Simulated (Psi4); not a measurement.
Input for Psi4:
```
memory 2 GB

molecule mol {
-2 1
N     1.819500    0.328300   -0.228500
C     0.588700    0.066600    0.496300
C    -0.529300   -0.287200   -0.484300
N    -1.745000   -0.605000    0.243500
H     2.576000    0.527300    0.415600
H     1.706800    1.135100   -0.834500
H     0.256200    0.916000    1.120300
H     0.757800   -0.785600    1.157900
H    -0.231400   -1.171200   -1.052100
H    -0.649700    0.546800   -1.199400
H    -2.481900   -0.877200   -0.396700
H    -2.067500    0.206100    0.762000
}

set {
  basis cc-pvdz
  reference rhf
}

energy('mp2')
print_variables()
```

Give the nuclear repulsion energy at the level MP2/cc-pVDZ (Psi4).

132.4375 Eh

What number of basis functions does MP2/cc-pVDZ give?

96

What MP2 correlation energy does MP2/cc-pVDZ give?

-0.7417 Eh

Estimate the total energy that MP2/cc-pVDZ returns for this input.

-189.4660 Eh

This is ethylenediamine with two extra electrons, which the isolated molecule doesn't bind. Only the small basis without diffuse functions holds them in place, so the total and correlation energies belong to this basis and not to a real dianion.
